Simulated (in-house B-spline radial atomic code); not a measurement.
# Ionising Db³⁺ with different functionals

Computed with an all-electron radial atomic-structure program (B-spline basis): scalar-relativistic (spin-free X2C) Hamiltonian, Fermi nucleus of rms radius 5.95995 fm, spin-polarised at highest spin, spherical fractional occupations for the functionals, the average over the highest-spin determinants for Hartree-Fock. The ionisation energy is the difference of two self-consistent energies, [Rn] 5f14 6d2 → [Rn] 5f14 6d1, without Breit or QED terms; ε is the level of the shell that loses the electron (its least bound occupied spin orbital). There is no spin-orbit coupling in this Hamiltonian.

Hybrids are left out here: with spherical fractional occupations of an open shell their exact exchange keeps a self-interaction that integer-occupation calculations don't have.

| method | rung | ΔSCF (eV) | -ε(6d) (eV) |
| --- | --- | --- | --- |
| Hartree-Fock | Hartree-Fock | 31.93 | 32.32 |
| LDA VWN5 | LDA | 33.38 | 28.18 |
| LDA PW92 | LDA | 33.37 | 28.17 |
| LDA exchange-only | LDA | 32.18 | 27.07 |
| PBE | GGA | 33.05 | 27.88 |
| PBEsol | GGA | 33.10 | 27.94 |
| BLYP | GGA | ? | ? |
| RPBE | GGA | ? | ? |
| PW91 | GGA | 33.14 | 27.97 |
| BP86 | GGA | 33.15 | 28.00 |
| AM05 | GGA | 33.08 | 27.92 |
| OLYP | GGA | 32.92 | 27.74 |
| TPSS | meta-GGA | 32.86 | 27.72 |
| SCAN | meta-GGA | 33.34 | 28.17 |
| r2SCAN | meta-GGA | 32.89 | 27.81 |
| M06-L | meta-GGA | 32.16 | 27.11 |
| revTPSS | meta-GGA | 32.84 | 27.71 |

Q: What does BLYP give?

A: ΔSCF 32.98 eV, and -ε(6d) = 27.76 eV.

Q: What does RPBE give?

A: ΔSCF 32.93 eV, and -ε(6d) = 27.78 eV.

Q: How do they compare with the NIST value?

A: NIST lists 33 eV ± 1.7 (tabulated theory, ground level to ground level). Errors run from -1.07 to +0.38 eV; all lie within about twice that uncertainty, so the table can't rank the methods. Hartree-Fock also lacks correlation.

Run times: 17 timed runs behind this needed 0.44 to 0.91 s of wall time each (median 0.49 s), on one thread (processor not recorded).
